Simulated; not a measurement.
`NC[SiH2]BF` + NH₃ → `NC[SiH2]N` + `BF`  (cleavage of the Si–B bond)

Gas-phase electronic energies from the program, PBE0-D4/def2-TZVP geometries. CCSD(T)/CBS adds triple-zeta CCSD(T) − MP2 to the extrapolated MP2 energy (def2 sets, frozen cores). This one scheme is used for every species. Functionals use def2-TZVPP. Each species was taken in one conformer, which may not be the lowest.

(1) Is it downhill or uphill in electronic energy at CCSD(T)/CBS, and by how much? (Estimate.)

(2) What do these levels give: r2SCAN-D4, PBE0, HF/def2-TZVPP, MP2/def2-QZVPP, SCS-MP2/def2-QZVPP, MP2/CBS(def2)? (Estimate.)

Largest T1 diagnostic among the species: 0.013.

Results:

(1) The calculation gave: Downhill: ΔE = -78.7 kJ/mol.

(2) The calculation gave: r2SCAN-D4 -74.5, PBE0 -67.8, HF/def2-TZVPP -93.7, MP2/def2-QZVPP -88.6, SCS-MP2/def2-QZVPP -88.6, MP2/CBS(def2) -88.4 kJ/mol.

In def2-TZVPP, CCSD(T) changes the Hartree–Fock value by +15.1 kJ/mol (the triples alone add +1.8 kJ/mol) and MP2 changes it by +5.4 kJ/mol. From PBE to PBE0 (25 % exact exchange), in def2-TZVPP and without D4, ΔE moves by −7.6 kJ/mol.

Wall times of runs on species here (4 to 12 atoms): PBE0-D4/def2-TZVPP single point (4 runs), 0.3 to 2.4 s each; CCSD(T)/def2-TZVPP single point (4 runs), 0.8 s to 2.1 min each. They ran on 2 to 4 threads of various AMD EPYC and Arm Neoverse processors (where recorded). Some hosts were shared, so the times are rough. The program was a development build.
